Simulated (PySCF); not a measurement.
Method: TPSSh-D3(BJ)/def2-TZVP // PBE-D3(BJ)/def2-SVP run with PySCF. Gas-phase values, no solvent. One relaxed conformer stands for a flexible species; it need not be the lowest. 

Reference species: [Y(CH3)2(Br)] (neutral, multiplicity 1).

| Quantity | Value |
|---|---|
| LUMO | -2.39 eV |
| charge on the central atom (Mulliken) | 1.32 e |
| coordination number | 3 |
| HOMO–LUMO gap | 3.76 eV |

Changed species: [Y(CH3)3] (0 of 3 CH3 replaced by Br; the reference has 1 of 3 CH3 replaced by Br).

Give the shifts of the LUMO, charge on the central atom (Mulliken), coordination number and HOMO–LUMO gap.

the LUMO rises by 0.41 eV, to -1.98 eV; the charge on the central atom (Mulliken) increases by 0.05 e, to 1.37 e; the coordination number stays essentially unchanged; the HOMO–LUMO gap drops by 0.07 eV, to 3.69 eV.
